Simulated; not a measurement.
Consider the ligand exchange at a B–C bond: `CBCBO` + `[SiH3]N[SiH3]` → `OBN([SiH3])[SiH3]` + `CBC`.

Computed with an electronic-structure code on PBE0-D4/def2-TZVP structures; ΔE is electronic, products minus reactants. CCSD(T)/CBS is the MP2 limit (def2-TZVPP, def2-QZVPP) plus CCSD(T) − MP2 in def2-TZVPP, frozen cores. This one scheme is used for every species. Functionals use def2-TZVPP. B3LYP here is the variant with VWN-RPA as its local correlation; programs differ in this. Each species was taken in one conformer, which may not be the lowest.

`CBCBO`:

Cartesian coordinates in Å:
```
C -1.117 -1.572 -0.094
B -0.260 -0.582 0.751
C -0.090 0.924 0.399
B 1.372 1.131 -0.141
O 1.649 1.370 -1.445
H -1.472 -1.185 -1.052
H -2.003 -1.824 0.507
H -0.608 -2.528 -0.253
H 0.310 -1.007 1.721
H -0.126 1.504 1.331
H -0.843 1.289 -0.307
H 2.325 1.068 0.583
H 0.864 1.412 -1.999
```

`[SiH3]N[SiH3]`:

```xyz
10

Si    0.133    0.982   -1.206
N     0.623   -0.102    0.044
Si   -0.350   -0.941    1.195
H    -1.302    1.289   -0.989
H     0.303    0.400   -2.567
H     0.930    2.238   -1.163
H     1.610   -0.318    0.069
H    -1.723   -0.387    1.102
H     0.177   -0.754    2.575
H    -0.401   -2.408    0.940
```

`OBN([SiH3])[SiH3]`:

Cartesian coordinates in Å:
```
O -1.813 -1.142 0.925
B -1.290 0.086 0.627
N -0.015 0.119 0.003
Si 0.760 1.618 -0.429
Si 0.796 -1.398 -0.338
H -2.673 -1.102 1.344
H -1.893 1.092 0.885
H 2.067 1.749 0.268
H -0.126 2.741 -0.041
H 1.018 1.668 -1.893
H 1.070 -2.159 0.905
H 2.089 -1.036 -0.980
H 0.010 -2.235 -1.276
```

`CBC`:

Cartesian coordinates in Å:
```
C -1.060 0.689 -0.558
B -0.214 -0.041 0.527
C 1.186 -0.664 0.250
H -0.933 1.765 -0.356
H -2.134 0.508 -0.473
H -0.735 0.521 -1.588
H -0.669 -0.131 1.639
H 1.884 -0.568 1.086
H 1.665 -0.332 -0.674
H 1.010 -1.747 0.146
```

(1) Is it downhill or uphill in electronic energy at CCSD(T)/CBS, and by how much? (Estimate.)

(2) What do these levels give: ωB97X-V, PBE, PBE0, B3LYP, HF/def2-TZVPP, SCS-MP2/def2-TZVPP? (Estimate.)

Largest T1 diagnostic among the species: 0.012.

## Answers

(1) The program gave: Downhill: ΔE = -22.9 kcal/mol.

(2) The calculation gave: ωB97X-V -22.6, PBE -20.9, PBE0 -21.6, B3LYP -22.0, HF/def2-TZVPP -23.5, SCS-MP2/def2-TZVPP -23.3 kcal/mol.

The D4 term adds −1.2 kcal/mol with B3LYP and −0.6 kcal/mol with PBE0; it sums over pairs of atoms, weighted by their polarisabilities, and B3LYP, whose exchange is more repulsive, gets the larger term.

Wall-clock times of runs on species here (10 to 13 atoms): PBE0-D4/def2-TZVPP single point (4 runs), 2.8 to 4.3 s each on 2 to 4 threads; wB97X-V/def2-TZVPP single point (4 runs), 7.5 to 11 s each on 2 to 4 threads; CCSD(T)/def2-QZVPP single point, 17 s on one NVIDIA H100 GPU, with 2 threads; PBE0-D4/def2-TZVP relaxation (4 runs), 31 to 63 s each on 2 to 4 threads; CCSD(T)/def2-TZVPP single point (4 runs), 13 s to 4.4 min each on 2 to 4 threads, plus one NVIDIA H100 GPU for one of the runs; PBE0-D4/def2-TZVP vibrational analysis (2 runs), 88 s to 2.8 min each on 2 threads. The processor was Arm Neoverse V1 (where recorded). Some hosts and some GPUs were shared with other jobs. The program was a development build.
